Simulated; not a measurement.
Effect of the nuclear size on the radon ion Rn2+, [Hg] 6p4. All-electron calculation, Dirac Kohn-Sham, exchange-only LDA, spin-unpolarised, spherical densities, finite nucleus; open shells are shared between the two j in proportion to 2j + 1; Fermi nuclear charge, rms radius 5.6915 fm. Program: a radial shooting solver on a logarithmic mesh with Libxc functionals. The rms radius is varied about that value; shifts are against it.

rms radius (fm)  total energy shift (eV)  density at nucleus (e/bohr^3)  1s1/2 shift (meV)  2s1/2 shift (meV)  6s1/2 shift (meV)  6p1/2 shift (meV)  6p3/2 shift (meV)  7s1/2 (empty) shift (meV)
4.6556                             -67.6                      4.126e+06             -26600              -4210              -9.06              0.469              0.980                      -1.69
5.4809                             -14.3                      3.813e+06              -5640               -892              -1.92              0.099              0.207                     -0.358
5.6915                                 0                      3.744e+06              0.000              0.000              0.000              0.000              0.000                      0.000
6.255                               39.6                      3.577e+06              15600               2470               5.31             -0.274             -0.575                      0.992
6.4371                              52.9                      3.527e+06              20800               3290               7.08             -0.365             -0.767                       1.32

Slopes of the eigenvalues against <r^2> in GHz/fm^2, as finite differences over the two radii next to the reference (eigenvalue slopes, not the field-shift constants of lines): 1s1/2 566000, 2s1/2 89500, 6s1/2 192, 6p1/2 -9.92, 6p3/2 -20.8, 7s1/2 (empty) 35.9.

Timing: 5 timed runs behind this needed 0.15 to 0.18 s of wall time each (median 0.16 s), on one thread (processor not recorded).
